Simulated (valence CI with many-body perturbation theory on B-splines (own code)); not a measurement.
The numbers below are computed, except where a source is named.
## Level structure of Cf⁷⁶⁺

Level of theory: relativistic CI+MBPT: four valence electrons over a frozen Dirac-Fock core [Ar], a basis of 7 s, 7 p, 8 d, 6 f, 4 g, 1 h functions for each j, with the one-electron correlation potential Σ1, the two-electron term Σ2, the three-electron term Σ3, Breit, model QED; selected CI, second order for the rest, scaled by the run's own slope (own B-spline code, finite nucleus).

No measured spectrum was set against this ion. As an estimate, large intervals hold to a few tenths of a per cent, small ones and those within an open d or f shell to about a per cent. Only levels of the ground parity were solved; by the run's estimate the other parity begins above the list, which can be wrong where configurations are misplaced.

Levels 1 to 5 of 5, with energies above the lowest level, (3d3/2^4) J=0. "Leading %" is the weight of the configuration and term that name the level; weights of strongly mixed levels are sums over their largest components and can fall short, so below about 35 % the name and the second component can differ from the true leading terms, or belong to a minority configuration. In the jj column 3d3/2^4 stands for four electrons in 3d with j = 3/2.

| No. | Configuration | Term | J | E (cm⁻¹) | Leading % | Second component | Leading jj |
| --- | --- | --- | --- | --- | --- | --- | --- |
| 1 | 3d4 | 3P | 0 | 0 | 62 | 22 % 3d4 5D | 3d3/2^4 (100 %) |
| 2 | 3d4 | 5D | 1 | 2095800 | 52 | 48 % 3d4 3P | 3d3/2^3 3d5/2 (100 %) |
| 3 | 3d4 | 1G | 4 | 2213900 | 28 | 27 % 3d4 3F | 3d3/2^3 3d5/2 (100 %) |
| 4 | 3d4 | 1D | 2 | 2279500 | 22 | 21 % 3d4 5D | 3d3/2^3 3d5/2 (99 %) |
| 5 | 3d4 | 3F | 3 | 2311900 | 32 | 20 % 3d4 3G | 3d3/2^3 3d5/2 (100 %) |

The ionisation energy to 3d3 2D_3/2 of the next ion comes out as 10138 eV (NIST: 10140 ± 110 eV (theoretical)). All 5 levels together are meant to be complete up to 2404500 cm⁻¹.

Run time: the run behind this took 16 s on one thread of Arm Neoverse V2. The host was shared with other jobs.
